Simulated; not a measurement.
Input (B3LYP/def2-TZVPD):

Input:
```yaml
crystal:
  periodic: [false, false, false]
  atoms:
    - {symbol: Hf, position_ang: [-0.02992658, -0.00478108, 0.01292903]}
    - {symbol: H, position_ang: [1.38271578, -0.31531675, 1.06872269]}
    - {symbol: H, position_ang: [0.35885004, 1.64030924, -0.57802080]}
    - {symbol: H, position_ang: [0.41314789, -0.98075490, -1.42159222]}
basis:
  gaussian:
    orbitals: def2-TZVPD
hamiltonian:
  xc: {name: B3LYP}
total_charge: 1
output: {forces: true}
```

End of the output:

```
WARN dft: RAYON_NUM_THREADS=1 ignored (pool sized by the plan → 1); use --threads N
Functional definition: B3LYP
integrals: 0.01 GiB planned
569 factors; their error is unknown
mean field: 0.15 GiB planned
mean field evaluation 1: about -1343.6443 eV, gradient 2.6e1 eV
mean field evaluation 2: about -1343.0309 eV, gradient 3.1e1 eV
mean field evaluation 4: about -1345.8359 eV, gradient 1.0e0 eV
mean field evaluation 8: about -1345.8349 eV, gradient 7.9e-2 eV
mean field evaluation 16: about -1345.8350 eV, gradient 1.1e-5 eV
mean field -1345.83495720 eV, -49.4585224374 hartree, gradient 1.1e-5 eV, S^2 0.000000; 0 other end points of the search recorded, 0 dependent functions left out
the calculation of the forces begins
reference -1345.83518806 eV, -49.4585309212 hartree; 7, 7 occupied and 63, 63 virtual orbitals, 569 factors
Total energy: -1345.83518806 eV, -49.4585309212 hartree
Atom 0 at    -0.029927    -0.004781     0.012929 Å, force     0.006325     0.001037    -0.002701 eV/Å
Atom 1 at     1.382716    -0.315317     1.068723 Å, force    -0.001525    -0.000734     0.002124 eV/Å
Atom 2 at     0.358850     1.640309    -0.578021 Å, force    -0.002435     0.001005     0.000660 eV/Å
Atom 3 at     0.413148    -0.980755    -1.421592 Å, force    -0.002365    -0.001308    -0.000083 eV/Å
Dipole moment:    -0.700672    -0.111940     0.302708 e Å
```
